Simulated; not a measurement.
Basis-set series for CH4B2O (`OB1BC1`). Charge 0, multiplicity 1. Geometry: relaxed with PBE0-D4/def2-TZVP. It is one conformer, not always the lowest.

```
functional       basis  functions  energy (Eh)  HOMO (eV)  LUMO (eV)
   PBE0-D4    def2-SVP         76   -165.08416      -7.04      -0.66
   PBE0-D4  def2-TZVPP        180   -165.27219      -7.13      -0.82
   ωB97M-V    def2-SVP         76   -165.20692      -9.23       1.51
   ωB97M-V  def2-TZVPP        180   -165.40242      -9.34       1.23
```

(1) Give the rows for def2-QZVPP. (An estimate is asked.)

## Answers

(1) The program gave:
```json
{"functional": "PBE0-D4", "basis": "def2-QZVPP", "functions": "348", "energy (Eh)": "-165.28199", "HOMO (eV)": "-7.14", "LUMO (eV)": "-0.86"}
{"functional": "ωB97M-V", "basis": "def2-QZVPP", "functions": "348", "energy (Eh)": "-165.41138", "HOMO (eV)": "-9.35", "LUMO (eV)": "1.11"}
```

Positive LUMOs are unbound and depend on the basis.

Wall times of runs on this molecule (8 atoms): PBE0-D4/def2-SVP single point, 0.65 s; PBE0-D4/def2-QZVPP single point, 4.3 s; wB97M-V/def2-TZVPP single point, 6.5 s; PBE0-D4/def2-TZVP vibrational analysis, 60 s. They ran on 2 threads of Arm Neoverse V2. The hosts were shared, and the program was a development build.
